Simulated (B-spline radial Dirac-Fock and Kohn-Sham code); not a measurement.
**Fm²¹⁺: scattering cross sections and density moments**

System: the Fm²¹⁺ ion, [Xe] 4f14 5d10 6s1.

Method: configuration-average Dirac-Fock orbitals. Computed with a B-spline atomic structure program.

```
Sum of ⟨r⟩                          : 25.16 bohr
Sum of ⟨r²⟩                         : 13.50 bohr²
Sum of ⟨1/r⟩                        : 902.55 per bohr
Langevin diamagnetic susceptibility : -10.7 × 10⁻⁶ cm³/mol
Lamb shielding (α²/3)Σ⟨1/r⟩         : 16020 ppm
```

Coherent scattering is the Thomson cross section weighted by f₀², without anomalous dispersion; incoherent scattering is Klein-Nishina weighted by S. The Lamb formula is the non-relativistic shielding expression. Electron correlation is left out.

| hν (keV) | coherent (b) | incoherent (b) | incoherent per electron (b) |
| --- | --- | --- | --- |
| 2 | 4021 | 0.7199 | 0.00911 |
| 5 | 3459 | 3.448 | 0.0437 |
| 8.0478 | 2774 | 6.566 | 0.0831 |
| 10 | 2389 | 8.483 | 0.107 |
| 17.4793 | 1436 | 14.75 | 0.187 |
| 50 | 366.3 | 26.73 | 0.338 |
| 100 | 122.3 | 30.17 | 0.382 |
| 1000 | 1.888 | 16.40 | 0.208 |

Incoherent scattering overtakes coherent scattering between 100 and 1000 keV.
